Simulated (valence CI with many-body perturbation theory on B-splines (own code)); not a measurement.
## Level structure of No³⁸⁺

Computed by configuration interaction combined with many-body perturbation theory (CI+MBPT): four valence electrons over a frozen Dirac-Fock core [Kr] 4d10 4f14, radial functions for each j: 11 s, 11 p, 10 d, 8 f, 5 g, 2 h, with the one-electron correlation potential Σ1 (screened to all orders), the two-electron term Σ2, the three-electron term Σ3, Breit, model QED; selected single and double excitations, second order for the rest, scaled by the run's own slope (own B-spline code, finite nucleus).

No measured spectrum was set against this ion. As an estimate, large intervals hold to a few tenths of a per cent, small ones and those within an open d or f shell to about a per cent. The list stops below the first excitations out of the core.

Levels 1 to 5 of 5, with energies above the lowest level, (5s^2 5p1/2^2) J=0. "Leading %" is the weight of the configuration and term that name the level; weights of strongly mixed levels are sums over their largest components and can fall short. In the jj column 3d3/2^4 stands for four electrons in 3d with j = 3/2.

```
No.  Configuration  Term  J  E (cm⁻¹)  Leading %      g  Second component                Leading jj
  1         5s²5p²    ³P  0         0         68           31 % 5s²5p² ¹S      5s^2 5p1/2^2 (100 %)
  2         5s²5p²    ³P  1   1118200        100  1.498                    5s^2 5p1/2 5p3/2 (100 %)
  3         5s²5p²    ¹D  2   1143100         65  1.170    35 % 5s²5p² ³P  5s^2 5p1/2 5p3/2 (100 %)
  4          5s5p³   ³P°  2   1832400         48  1.530    27 % 5s5p³ ⁵S°   5s 5p1/2^2 5p3/2 (98 %)
  5          5s5p³   ³D°  1   1915300         32  1.115    29 % 5s5p³ ¹P°   5s 5p1/2^2 5p3/2 (97 %)
```

The ionisation energy to 5s²5p ²P°1/2 of the next ion comes out as 1521.3 eV (NIST: 1500 ± 70 eV (theoretical)). All 5 levels together are meant to be complete up to 2205300 cm⁻¹.

The run behind this needed 1.8 min of wall time on one thread of Arm Neoverse V1. The host was shared with other jobs.
